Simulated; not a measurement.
A set of 12 reactions (ligand exchange), with CCSD(T)/CBS values in kJ/mol:

```tsv
reaction	ΔE
`C[SiH2]O[SiH3]` + `[OH][GeH3]` → `C[SiH2][O][GeH3]` + `O[SiH3]`	2.6
`C=C[Si](N)(N)O` + HCl → `N[Si](N)(O)Cl` + `C=C`	-110.3
`NC[SiH](O)Br` + HCl → `O[SiH](Cl)Br` + CH₃NH₂	-103.9
`[SiH3][O][In]([SH])[O][SiH3]` + `NCN` → `NCN[SiH3]` + `[OH][In]([SH])[O][SiH3]`	56.8
`[SiH3]O[SiH3]` + `OC[TeH]` → `[SiH3]OC[TeH]` + `O[SiH3]`	18.8
`[BH2][GaH][O]CC` + `CCN` → `BNCC` + `CC[O][GaH2]`	-163.1
`BN([SiH3])[SiH2]Cl` + `CO[SiH](F)S` → `CO[SiH](F)S[SiH2]Cl` + `BN[SiH3]`	-16.0
`BC[SiH2]S[SiH3]` + `O[SiH2]S` → `BO[SiH2]S` + `C[SiH2]S[SiH3]`	-115.7
`[CH3][Al]([OH])[SeH]` + NH₃ → `[CH3][Al]([NH2])[OH]` + H₂Se	35.6
`F[SiH](F)C[O][AlH2]` + `OB1CC1` → `[AlH2][O]B1CC1` + `OC[SiH](F)F`	-3.3
`BO[SiH2]S` + H₂S → `S[SiH2]S` + `BO`	32.1
`C[CH2][Ga]([Cl])[Cl]` + `CNC` → `C[N](C)[Ga]([Cl])[Cl]` + `CC`	-50.9
```

Computed with an electronic-structure code on PBE0-D4/def2-TZVP structures; ΔE is electronic, products minus reactants. CCSD(T)/CBS is the MP2 limit (def2-TZVPP, def2-QZVPP) plus CCSD(T) − MP2 in def2-TZVPP, frozen cores. This one scheme is used for every species. Functionals use def2-TZVPP. B3LYP here is the variant with VWN-RPA as its local correlation; programs differ in this. Elements past krypton have def2 core potentials. For Br, Ga, Ge, In, Se, Te outer-core shells are correlated without core-valence functions, which leaves a few kJ/mol of doubt a bond. Scalar relativity is left out up to krypton. One conformer a species, not always the lowest.

(1) Give the mean, mean absolute and largest difference (level minus CCSD(T)/CBS, kJ/mol) for: PBE-D4, PBE0-D4, B3LYP-D4, ωB97X-V, r2SCAN, B3LYP, HF/def2-TZVPP, SCS-MP2/def2-TZVPP, CCSD/def2-TZVPP, HF/def2-QZVPP, MP2/def2-QZVPP, HF/CBS(def2), MP2/CBS(def2), CCSD/CBS(def2). (An estimate is asked.)

The largest T1 diagnostic in the set is 0.016, for `[OH][In]([SH])[O][SiH3]` (customary mark 0.02).

CCSD(T)/CBS is a level of theory with its own doubt, and the functionals carry their triple-zeta basis error, so these figures describe this set and don't rank the functionals.

## Answers

(1) The program gave:
```json
{"level": "PBE-D4", "mean": "-1.3", "mean absolute": "6.7", "largest": "-15.4"}
{"level": "PBE0-D4", "mean": "-0.8", "mean absolute": "4.5", "largest": "-11.2"}
{"level": "B3LYP-D4", "mean": "-1.4", "mean absolute": "2.6", "largest": "-8.3"}
{"level": "ωB97X-V", "mean": "-0.6", "mean absolute": "1.5", "largest": "-3.6"}
{"level": "r2SCAN", "mean": "-2.2", "mean absolute": "3.1", "largest": "-7.8"}
{"level": "B3LYP", "mean": "-2.4", "mean absolute": "5.1", "largest": "-15.5"}
{"level": "HF/def2-TZVPP", "mean": "-1.0", "mean absolute": "10.5", "largest": "-29.6"}
{"level": "SCS-MP2/def2-TZVPP", "mean": "-0.7", "mean absolute": "3.2", "largest": "-6.6"}
{"level": "CCSD/def2-TZVPP", "mean": "0.8", "mean absolute": "3.0", "largest": "-5.8"}
{"level": "HF/def2-QZVPP", "mean": "-1.0", "mean absolute": "11.2", "largest": "-30.8"}
{"level": "MP2/def2-QZVPP", "mean": "-1.5", "mean absolute": "2.3", "largest": "-7.2"}
{"level": "HF/CBS(def2)", "mean": "-1.0", "mean absolute": "11.3", "largest": "-30.9"}
{"level": "MP2/CBS(def2)", "mean": "-1.7", "mean absolute": "2.8", "largest": "-5.6"}
{"level": "CCSD/CBS(def2)", "mean": "0.2", "mean absolute": "1.9", "largest": "-3.6"}
```

Wall times of runs on species here (2 to 14 atoms): PBE-D4/def2-TZVPP single point (45 runs), 0.2 to 8.5 s each on 2 to 4 threads, plus one NVIDIA H100 GPU for 4 of the runs; B3LYP-D4/def2-TZVPP single point (45 runs), 0.25 to 11 s each on 2 to 4 threads, plus one NVIDIA H100 GPU for 4 of the runs; wB97X-V/def2-TZVPP single point (45 runs), 0.45 to 15 s each on 2 to 4 threads, plus one NVIDIA H100 GPU for 4 of the runs; MP2/def2-QZVPP single point (36 runs), 4.2 to 49 s each on 2 to 4 threads, plus one NVIDIA H100 GPU for 5 of the runs; PBE0-D4/def2-TZVP relaxation (45 runs), 0.6 s to 3.1 min each on 2 to 4 threads, plus one NVIDIA H100 GPU for 5 of the runs; PBE0-D4/def2-TZVP vibrational analysis (34 runs), 1.5 s to 6.1 min each on 2 to 4 threads. They ran on various AMD EPYC, Arm Neoverse and Intel Xeon processors (where recorded). Some hosts and some GPUs were shared with other jobs. The program was a development build.
